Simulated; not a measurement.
Total energies of mer-Cr(acnac)3 (C₁₅H₂₄CrN₃O₃) from the program at PBE0-D4/def2-TZVP, gas phase (1 Eh = 27.2114 eV = 2625.5 kJ/mol). The reference geometry is relaxed at PBE-D4/def2-SVP.

| state | geometry | energy (Eh) |
| --- | --- | --- |
| charge 0 quartet | reference | -2019.71767 |
| charge -1 quintet | reference | -2019.69740 |
| free Cr atom (septet) | – | -1044.22558 |
| free O atom (triplet) | – | -75.01860 |
| free C atom (triplet) | – | -37.80537 |
| free N atom (quartet) | – | -54.54382 |
| free H atom (doublet) | – | -0.50104 |

Single mean-field runs in def2-TZVP are fitted with def2-universal-jkfit.

Other spin states of the ions weren't run at this level and may lie lower.

Question: Work out the vertical electron affinity, to the quintet.

Answer: E(charge 0 quartet) − E(charge -1 quintet) = -2019.71767 − (-2019.69740) = -0.02027 Eh = -0.55 eV; negative, so the extra electron isn't bound. The basis lacks diffuse functions, which makes affinities too small.

Question: What is the binding energy per atom against free atoms?

Answer: Atoms: 1 × (-1044.22558) + 3 × (-75.01860) + 15 × (-37.80537) + 3 × (-54.54382) + 24 × (-0.50104) = -2012.01835 Eh. Binding: -2012.01835 − (-2019.71767) = 7.69932 Eh = 209.51 eV, or 4.55 eV for each of 46 atoms (no zero-point energy, no counterpoise term).

At PBE0-D4/def2-TZVP the highest occupied level of the charge -1 quintet lies above zero (up to 1.81 eV). By energy differences it is unbound by 0.55 eV (vertical, to the charge 0 quartet, at PBE0-D4/def2-TZVP) and held by the finite basis. At PBE0-D4/def2-TZVP the lowest empty level of the quartet has β spin (-1.31 eV), and filling it gives a triplet, which wasn't run; the affinity to the quintet shown is then probably not the largest one. The doublet lies 1.05 eV above the quartet at this level but is left out (at the level of its geometry, ⟨S²⟩ 1.64, where a pure state has 0.75).

Time and hardware: of two timed runs behind this (PBE0-D4/def2-TZVP single point; inputs of 46 atoms), the shorter needed 13 s of wall time and the longer 17 s, on one NVIDIA H100 GPU, with 4 threads of AMD EPYC 7R13. Launch command: `dft run in.yaml --threads 4 --pin off --events-out ev --progress --plain --max-ram 46080MiB --backend cuda --devices 0, --max-vram 37GiB`. The hosts and some GPUs were shared, so the times are rough. The program was a development build.
